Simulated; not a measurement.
Reactions of CH4FGaTe, SMILES `[CH3][Ga]([F])[TeH]`.

Calculated with an electronic-structure code (gas phase, PBE0-D4/def2-TZVP geometries, no zero-point term in ΔE). CCSD(T)/CBS adds triple-zeta CCSD(T) − MP2 to the extrapolated MP2 energy (def2 sets, frozen cores). This one scheme is used for every species. Functionals use def2-TZVPP. def2 core potentials past Kr. For Ga, Te outer-core shells are correlated without core-valence functions, which leaves a few kJ/mol of doubt a bond. Scalar relativity is left out up to krypton. One conformer a species, not always the lowest.

```json
{"reaction": "`[CH3][Ga]([F])[TeH]` + `C=NC=N` → `C=NC(=N)[TeH]` + `[CH3][GaH][F]`", "CCSD(T)/CBS(def2) (kcal/mol)": "35.7"}
{"reaction": "`[CH3][Ga]([F])[TeH]` + `B1CS1` → `[TeH]B1CS1` + `[CH3][GaH][F]`", "CCSD(T)/CBS(def2) (kcal/mol)": "13.7"}
{"reaction": "`[CH3][Ga]([F])[TeH]` + `CC[SiH3]` → `CC[SiH2][TeH]` + `[CH3][GaH][F]`", "CCSD(T)/CBS(def2) (kcal/mol)": "12.5"}
{"reaction": "`[CH3][Ga]([F])[TeH]` + PH₃ → `P[TeH]` + `[CH3][GaH][F]`", "CCSD(T)/CBS(def2) (kcal/mol)": "?"}
```

Q: Fill in the missing values. (Estimate.)

A: the program gave: `[CH3][Ga]([F])[TeH]` + PH₃ → `P[TeH]` + `[CH3][GaH][F]`: +21.1 kcal/mol.

Largest T1 diagnostic: 0.016, for `B1CS1`.

Wall times of runs on species here (4 to 12 atoms): PBE0-D4/def2-TZVPP single point (10 runs), 0.65 to 3.2 s each; PBE0-D4/def2-TZVP vibrational analysis (9 runs), 8.5 s to 2.1 min each. They ran on 2 to 4 threads of various Arm Neoverse and Intel Xeon processors (where recorded). Some hosts were shared, so the times are rough. The program was a development build.
